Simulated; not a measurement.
## What each rung costs, and what it gives

Saddle point of C₃H₁₁FSi, singlet (C₃H₁₀Si (C[SiH](C)C) + HF → C₂H₇FSi (C[SiH](C)F) + CH₄; bonds formed: Si1–F7, C2–H6; bonds broken: Si1–C2, H6–F7), PBE0-D4/def2-TZVP structure:

| atom | x (Å) | y (Å) | z (Å) |
| --- | --- | --- | --- |
| Si1 | -0.0854 | 0.0127 | -0.3313 |
| C2 | -0.8367 | 0.9152 | 1.4714 |
| C3 | -0.5634 | -1.7506 | -0.6869 |
| C4 | 1.4377 | 0.7527 | -1.1037 |
| H5 | -1.1997 | 0.7971 | -0.9713 |
| H6 | 0.1850 | 0.0957 | 1.4654 |
| F7 | 1.0817 | -0.6711 | 1.1768 |
| H8 | -0.7502 | 1.9452 | 1.1306 |
| H9 | -1.8596 | 0.5594 | 1.3631 |
| H10 | -0.6086 | 0.9129 | 2.5477 |
| H11 | -1.3583 | -2.0723 | -0.0082 |
| H12 | -0.9532 | -1.8259 | -1.7054 |
| H13 | 0.2799 | -2.4294 | -0.5604 |
| H14 | 2.3074 | 0.1084 | -0.9765 |
| H15 | 1.2585 | 0.9315 | -2.1672 |
| H16 | 1.6649 | 1.7187 | -0.6440 |

Barriers are electronic and count from the start structure reached by relaxing down the imaginary mode.

Computed with an electronic-structure code (basis: as named in each row); correlated methods freeze the cores. B3LYP uses VWN-RPA correlation. Extrapolation: Hartree–Fock as exp(−7.88 √X), correlation as X^−2.97.

Times are rough, for one single point on 8 threads of a shared host (Intel Xeon).

The estimate by CCSD(T) at an estimated basis limit (MP2 extrapolated from triple and quadruple zeta, plus CCSD(T) − MP2 in triple zeta) is 38.62 kcal/mol.

```json
{"method": "HF", "basis": "STO-3G", "time (s)": "under 1", "barrier (kcal/mol)": "95.34", "method less estimate": "56.73"}
{"method": "PBE-D4", "basis": "STO-3G", "time (s)": "1", "barrier (kcal/mol)": "35.73", "method less estimate": "-2.88"}
{"method": "PBE0-D4", "basis": "def2-SVP", "time (s)": "2", "barrier (kcal/mol)": "31.50", "method less estimate": "-7.12"}
{"method": "SPW92", "basis": "def2-SVP", "time (s)": "2", "barrier (kcal/mol)": "17.55", "method less estimate": "-21.07"}
{"method": "PBE-D4", "basis": "def2-SVP", "time (s)": "2", "barrier (kcal/mol)": "25.65", "method less estimate": "-12.96"}
{"method": "SPW92", "basis": "def2-TZVPP", "time (s)": "3", "barrier (kcal/mol)": "22.60", "method less estimate": "-16.01"}
{"method": "B3LYP-D4", "basis": "6-31G", "time (s)": "3", "barrier (kcal/mol)": "33.18", "method less estimate": "-5.44"}
{"method": "PBE-D4", "basis": "def2-TZVPP", "time (s)": "4", "barrier (kcal/mol)": "30.15", "method less estimate": "-8.47"}
{"method": "BLYP-D4", "basis": "def2-TZVPP", "time (s)": "4", "barrier (kcal/mol)": "33.47", "method less estimate": "-5.14"}
{"method": "B3LYP-D4", "basis": "def2-TZVPP", "time (s)": "6", "barrier (kcal/mol)": "36.57", "method less estimate": "-2.04"}
{"method": "BHLYP-D4", "basis": "def2-TZVPP", "time (s)": "6", "barrier (kcal/mol)": "41.22", "method less estimate": "2.61"}
{"method": "wB97M-V", "basis": "def2-SVP", "time (s)": "6", "barrier (kcal/mol)": "31.59", "method less estimate": "-7.03"}
{"method": "r2SCAN-D4", "basis": "def2-TZVPP", "time (s)": "6", "barrier (kcal/mol)": "32.21", "method less estimate": "-6.41"}
{"method": "PBE0-D4", "basis": "def2-TZVPP", "time (s)": "6", "barrier (kcal/mol)": "34.62", "method less estimate": "-3.99"}
{"method": "CAM-B3LYP-D4", "basis": "def2-TZVPP", "time (s)": "6", "barrier (kcal/mol)": "36.46", "method less estimate": "-2.15"}
{"method": "r2SCAN0-D4", "basis": "def2-TZVPP", "time (s)": "8", "barrier (kcal/mol)": "35.60", "method less estimate": "-3.01"}
{"method": "RPA on PBE", "basis": "def2-TZVPP", "time (s)": "11", "barrier (kcal/mol)": "38.52", "method less estimate": "-0.10"}
{"method": "B97M-V", "basis": "def2-TZVPP", "time (s)": "12", "barrier (kcal/mol)": "35.69", "method less estimate": "-2.93"}
{"method": "wB97X-V", "basis": "def2-TZVPP", "time (s)": "12", "barrier (kcal/mol)": "36.50", "method less estimate": "-2.12"}
{"method": "B2PLYP", "basis": "def2-TZVPP", "time (s)": "12", "barrier (kcal/mol)": "37.79", "method less estimate": "-0.83"}
{"method": "PBE-QIDH", "basis": "def2-TZVPP", "time (s)": "12", "barrier (kcal/mol)": "37.45", "method less estimate": "-1.17"}
{"method": "wB97M-V", "basis": "def2-TZVPP", "time (s)": "13", "barrier (kcal/mol)": "35.37", "method less estimate": "-3.25"}
{"method": "CCSD(T)", "basis": "def2-SVP", "time (s)": "14", "barrier (kcal/mol)": "39.91", "method less estimate": "1.29"}
{"method": "MP2", "basis": "def2-QZVPP", "time (s)": "64", "barrier (kcal/mol)": "37.32", "method less estimate": "-1.30"}
{"method": "CCSD(T)", "basis": "def2-TZVPP", "time (s)": "330", "barrier (kcal/mol)": "39.17", "method less estimate": "0.56"}
```

All methods are single points on the PBE0-D4 structures.

The T1 diagnostic stays at or below 0.012.
